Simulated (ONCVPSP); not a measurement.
# Configuration tests for radium (Ra) (ONCV)

ONCVPSP 4.0.1 input, shortened (lines: element, Z, core and valence counts, functional; n l f; lmax; l rc ep ncon nbas qcut; lloc lpopt rc5 dvloc0; l nproj debl; icmod fcfact rcfact), LDA (Perdew-Wang 92), scalar-relativistic:

```
  Ra 88.00   13    4  -001012      upf
    1    0    2.00
    2    0    2.00
    2    1    6.00
    3    0    2.00
    3    1    6.00
    3    2   10.00
    4    0    2.00
    4    1    6.00
    4    2   10.00
    4    3   14.00
    5    0    2.00
    5    1    6.00
    5    2   10.00
    6    0    2.00
    6    1    6.00
    7    0    1.50
    7    1    0.50
    2
    0    2.65    0.00    4    9    3.90
    1    3.90    0.00    4    8    4.00
    2    3.55    0.19    5    9    2.80
    4    5    2.65    0.00
    0    2    1.00
    1    2    3.70
    2    2    3.70
    3    3.00    1.50
```

In the d channel the program set the typed energies aside and used 0.050, 3.750 Ha.

Energies are relative to the spin-unpolarised reference configuration 6s2 6p6 7s1.5 7p0.5; without spin polarisation the order of configurations can differ from experiment.

(1) Give the all-electron excitation energy and the error of the potential for: 6s2 6p6 7s2 7p0; 6s2 6p6 7s1 7p0; 6s2 6p6 7s0 7p0; 6s2 6p6 7s1 7p1.

Levels in the configuration 6s2 6p6 7s1 7p1:

```csv
level,all-electron (eV),pseudo (eV)
6s,-36.579,-36.576
6p,-18.043,-18.038
7s,-4.198,-4.198
7p,-1.663,-1.663
```

Note: no bound ghost flagged; GHOST(+) flagged for s at 4.5 eV.

Answers

(1)

| valence configuration | charge | ΔE all-electron (eV) | error AE − PS (meV) |
| --- | --- | --- | --- |
| 6s2 6p6 7s2 7p0 | 0 | -1.198 | +0.1 |
| 6s2 6p6 7s1 7p0 | +1 | 4.443 | -0.2 |
| 6s2 6p6 7s0 7p0 | +2 | 14.795 | -2.9 |
| 6s2 6p6 7s1 7p1 | 0 | 1.243 | 0.0 |

Cost: the ONCVPSP run behind this took 5.3 s on one thread (processor not recorded).
